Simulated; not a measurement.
Values are calculated unless marked as measured or tabulated.
Initial-state core-level shifts of neutral protactinium when its valence configuration changes from [Rn] 5f2 6d1 7s2. Code: a radial shooting solver on a logarithmic mesh with Libxc functionals. Model: scalar-relativistic Kohn-Sham, LDA (Slater exchange, Perdew-Wang correlation), spin-polarised, spherical densities, point nucleus; open shells are filled with parallel spins first (spin-orbit coupling, left out, can overturn this in heavy ions). Shifts are changes of the shell-averaged eigenvalues in eV (positive: less bound).

| valence | 1s | 2s | 3d | 5d |
|---|---|---|---|---|
| 5f2 6d1 7p2 | -2.469 | -2.454 | -2.450 | -2.450 |
| 5f2.5 6d0.5 7s2 | +1.805 | +1.903 | +2.031 | +1.859 |
| 6d1 7s2 7p2 | -14.255 | -14.896 | -15.570 | -14.245 |
| 5f3 6d0.5 7s1.5 | +3.563 | +3.750 | +3.967 | +3.699 |
| 5f1 6d0.5 7s1.5 7p2 | -8.608 | -8.923 | -9.217 | -8.670 |
| 5f1.5 6d0.5 7s1 7p2 | -5.618 | -5.774 | -5.908 | -5.668 |
| 5f2 6d0.5 7s2 7p0.5 | -1.183 | -1.201 | -1.190 | -1.197 |
| 5f2 6d1 7s1 7p1 | -1.224 | -1.221 | -1.222 | -1.219 |
| 5f1 6d2 7s2 | -4.108 | -4.341 | -4.653 | -4.160 |

Cost: 10 timed runs behind this needed 0.36 to 0.56 s of wall time each (median 0.39 s), on one thread (processor not recorded).
